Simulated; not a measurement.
SiHMe2Cl (C₂H₇ClSi). Total charge 0; singlet. Geometry r2SCAN-D4/def2-SVP, basis def2-TZVP.

| run | HOMO (eV) | LUMO (eV) |
| --- | --- | --- |
| A | -9.76 | 1.63 |
| B | -7.03 | 0.10 |
| C | -7.12 | 0.07 |
| D | -8.73 | 1.16 |
| E | -7.17 | -0.04 |
| F | -10.76 | 2.45 |

The runs used BHLYP, BLYP, PBE, r2SCAN0, revPBE, ωB97M-V. Estimate which is which.

A BHLYP (50 % exact exchange); B BLYP (0 % exact exchange); C revPBE (0 % exact exchange); D r2SCAN0 (25 % exact exchange); E PBE (0 % exact exchange); F ωB97M-V (range-separated). Exact exchange lowers occupied and raises empty levels; among semilocal functionals meta-GGAs tend to open the gap a little, and such runs are hard to tell apart. The gap grows from 7.13 eV (BLYP) to 13.21 eV (ωB97M-V).

Time and hardware: 6 timed runs behind this (inputs of 11 atoms) took 1.1 to 4.8 s of wall time each (median 1.4 s), on 4 threads of Arm Neoverse V2. The hosts were shared, so the times are rough. The program was a development build.
